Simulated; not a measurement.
Isolated molecules relaxed with PBE0-D4/def2-TZVP; ΔE leaves out vibrations. CCSD(T)/CBS is the MP2 limit (def2-TZVPP, def2-QZVPP) plus CCSD(T) − MP2 in def2-TZVPP, frozen cores. Functionals use def2-TZVPP. B3LYP here is the variant with VWN-RPA as its local correlation; programs differ in this. One conformer a species, not always the lowest.

`OC(O)(O)O[SiH3]` + `[BH2][AlH][SiH3]` → `[SiH3][BH][AlH][SiH3]` + `OC(O)(O)O`  (formal exchange of groups at the Si–O bond)

`OC(O)(O)O[SiH3]`:

```xyz
12

O     0.557    0.909   -1.106
C    -0.559    0.312   -0.544
O    -1.358   -0.120   -1.590
O    -1.178    1.240    0.264
O    -0.248   -0.770    0.251
Si    1.051   -0.789    1.291
H     0.798    0.393   -1.883
H    -2.014   -0.719   -1.219
H    -1.297    2.038   -0.261
H     0.793   -1.949    2.175
H     2.315   -1.007    0.544
H     1.141    0.463    2.078
```

`[BH2][AlH][SiH3]`:

Cartesian coordinates in Å:
```
B -1.437 -0.622 1.583
Al -0.883 -0.037 -0.366
Si 1.468 0.473 -0.908
H -1.415 -1.766 1.945
H -1.761 0.164 2.430
H -1.951 0.070 -1.547
H 2.043 -0.618 -1.750
H 2.337 0.598 0.297
H 1.598 1.740 -1.684
```

`[SiH3][BH][AlH][SiH3]`:

```xyz
12

Si    2.091   -0.189    1.400
B     0.701    1.099    0.737
Al   -0.317    0.863   -1.082
Si   -2.256   -0.653   -1.214
H     2.710   -1.035    0.341
H     3.188    0.453    2.177
H     1.345   -1.104    2.318
H     0.410    1.964    1.517
H     0.178    1.581   -2.416
H    -2.674   -1.182    0.115
H    -1.937   -1.828   -2.078
H    -3.438    0.029   -1.816
```

`OC(O)(O)O`:

Cartesian coordinates in Å:
```
O 0.573 0.913 -0.865
C 0.000 0.000 0.000
O -1.278 0.338 0.403
O 0.790 -0.045 1.133
O -0.085 -1.205 -0.671
H 0.153 0.794 -1.723
H -1.196 1.055 1.040
H 1.707 -0.072 0.840
H -0.664 -1.777 -0.156
```

```csv
level,ΔE (kcal/mol),difference from CCSD(T)/CBS
PBE-D4,14.4,-5.7
r2SCAN-D4,18.2,-1.9
PBE0-D4,16.1,-4.0
B3LYP-D4,20.3,0.2
ωB97X-V,20.2,0.1
ωB97M-V,20.8,0.7
B2PLYP,21.0,0.9
PBE,14.0,-6.1
r2SCAN,18.1,-2.0
PBE0,15.8,-4.3
B3LYP,19.7,-0.4
HF/def2-TZVPP,25.2,5.1
MP2/def2-TZVPP,22.0,1.9
SCS-MP2/def2-TZVPP,22.9,2.8
CCSD/def2-TZVPP,20.7,0.6
CCSD(T)/def2-TZVPP,20.0,-0.1
HF/def2-QZVPP,25.6,5.5
MP2/def2-QZVPP,22.2,2.1
SCS-MP2/def2-QZVPP,23.1,3.0
HF/CBS(def2),25.7,5.6
MP2/CBS(def2),22.1,2.0
CCSD/CBS(def2),20.8,0.7
CCSD(T)/CBS,20.1,0
```

Largest T1 diagnostic among the species: 0.014.

From PBE to PBE0 (25 % exact exchange), in def2-TZVPP and without D4, ΔE moves by +1.8 kcal/mol. In def2-TZVPP, CCSD(T) changes the Hartree–Fock value by −5.1 kcal/mol (the triples alone add −0.6 kcal/mol) and MP2 changes it by −3.2 kcal/mol.

CCSD(T)/CBS has its own doubt, a few kJ/mol and more with outer-core shells, so smaller differences from it don't rank the levels.

Wall-clock times of runs on species here (9 to 12 atoms): PBE-D4/def2-TZVPP single point (4 runs), 1.8 to 3 s each on 2 to 4 threads; B3LYP-D4/def2-TZVPP single point (4 runs), 3 to 5.5 s each on 2 to 4 threads; B97M-V/def2-TZVPP single point (2 runs), 6 to 9.5 s each on 2 threads; wB97M-V/def2-TZVPP single point (4 runs), 8 to 14 s each on 2 to 4 threads; PBE0-D4/def2-TZVP relaxation (4 runs), 10 to 72 s each on 2 to 4 threads; CCSD(T)/def2-TZVPP single point (4 runs), 21 s to 5.5 min each on 2 to 4 threads. They ran on various AMD EPYC and Arm Neoverse processors. The hosts were shared, and the program was a development build.
